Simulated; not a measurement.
Reactions of CH₇FOSi₂ (`C[Si](O)(F)[SiH3]`).

Isolated molecules relaxed with PBE0-D4/def2-TZVP; ΔE leaves out vibrations. CBS: MP2 limit from def2 TZ/QZ plus the TZ coupled-cluster correction, frozen cores. This one scheme is used for every species. DFT in def2-TZVPP. B3LYP here is the variant with VWN-RPA as its local correlation; programs differ in this. Each species was taken in one conformer, which may not be the lowest.

```json
{"reaction": "`C[Si](O)(F)[SiH3]` → `C[SiH](F)[SiH2]O`", "CCSD(T)/CBS(def2) (kJ/mol)": "37"}
{"reaction": "`C[Si](O)(F)[SiH3]` + `CC1(F)BO1` → `CC1([SiH3])BO1` + `C[Si](O)(F)F`", "CCSD(T)/CBS(def2) (kJ/mol)": "-225"}
{"reaction": "`C[Si](O)(F)[SiH3]` + NH₃ → `C[Si](N)(O)[SiH3]` + H–F", "CCSD(T)/CBS(def2) (kJ/mol)": "89"}
{"reaction": "`C[Si](O)(F)[SiH3]` + `[SiH3]C(Cl)Cl` → `[SiH3]C([SiH3])(Cl)Cl` + `C[SiH](O)F`", "CCSD(T)/CBS(def2) (kJ/mol)": "?"}
{"reaction": "`C[Si](O)(F)[SiH3]` + `O=C([SiH3])S` → `O[Si](F)([SiH3])S` + `CC(=O)[SiH3]`", "CCSD(T)/CBS(def2) (kJ/mol)": "-39"}
```

Task: Fill in the missing values. (Estimate.)

Result: the program gave: `C[Si](O)(F)[SiH3]` + `[SiH3]C(Cl)Cl` → `[SiH3]C([SiH3])(Cl)Cl` + `C[SiH](O)F`: -10.2 kJ/mol.

Largest T1 diagnostic: 0.017, for `O=C([SiH3])S`.

Wall-clock times of runs on species here: PBE0-D4/def2-TZVP vibrational analysis (10 runs), 1.2 s to 11 min each. They ran on 2 to 4 threads of various AMD EPYC, Arm Neoverse and Intel Xeon processors (where recorded). Some shared hosts; development build.
